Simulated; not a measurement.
Born–Oppenheimer molecular dynamics of C2H5NOSi (10 atoms, charge 0, multiplicity 1). It goes on from the last frame of an earlier run, with new velocities.

Method: UKS PBE/STO-3G.

```yaml
ensemble: NVE (velocity Verlet)
time_step: 1 fs
steps_asked: 100
starting_velocities_drawn_for: 3000 K
seed: 301317
```

First frame:

```xyz
10
Properties=species:S:1:pos:R:3
O -0.299 1.445 -1.703
C -0.086 0.459 -0.727
C 0.446 -0.804 -0.806
Si 0.190 -1.018 0.978
N -0.650 0.634 0.663
H -0.880 2.150 -1.235
H 0.752 -1.383 -1.684
H -0.646 -2.165 1.502
H 1.361 -1.040 1.876
H 0.035 1.421 1.136
```

(1) What does the run give?

(2) What happens to the structure?

(3) How do temperature and energy run in time?

Results:

(1) The run went to its last step.

```
steps done                                               : 100
time covered                                             : 100 fs
mean temperature over the second half                    : 1644 K
spread of the potential energy over the second half      : 29.1 meV per atom
mean potential energy of the second half above the start : 143.6 meV per atom
```

The conserved energy wandered by up to 6.1 meV per atom (net 3.2 meV per atom), which is poor conservation. Over the second half the temperature averaged 0.55 of the 3000 K drawn at the start: a run that starts near a minimum puts about half its kinetic energy into the potential. A run of 0.1 ps of so small a system gives no equilibrium averages. Limits of this set-up: minimal basis.

(2) The same pairs are bonded in the first frame and the last. Pairs count as bonded within 1.25 times the sum of covalent radii (0.12 Å more for H–H). This is one draw of velocities; another would differ in detail.

(3) 
```
time (fs)  T (K)  potential energy less start (eV)  conserved less start (meV/atom)
        0   3000                             0.000                             0.00
        5   1766                             1.304                             2.86
       10   1152                             1.953                             4.18
       15   1306                             1.776                             2.45
       20   1426                             1.649                             2.13
       25   1696                             1.360                             1.15
       30   1749                             1.331                             3.69
       35   1854                             1.213                             2.76
       40   1734                             1.338                             2.94
       45   1577                             1.502                             3.04
       50   1358                             1.744                             4.65
       55   1506                             1.579                             3.38
       60   1785                             1.285                             2.78
       65   2113                             0.924                             0.69
       70   1529                             1.555                             3.39
       75   1235                             1.848                             2.35
       80   1374                             1.711                             2.97
       85   1880                             1.175                             1.61
       90   2001                             1.057                             2.46
       95   2051                             1.010                             2.79
      100   1639                             1.439                             3.18
```

Run time: 7.7 min on 1 thread of Arm Neoverse N1 (shared host), peak memory 0.11 GiB.
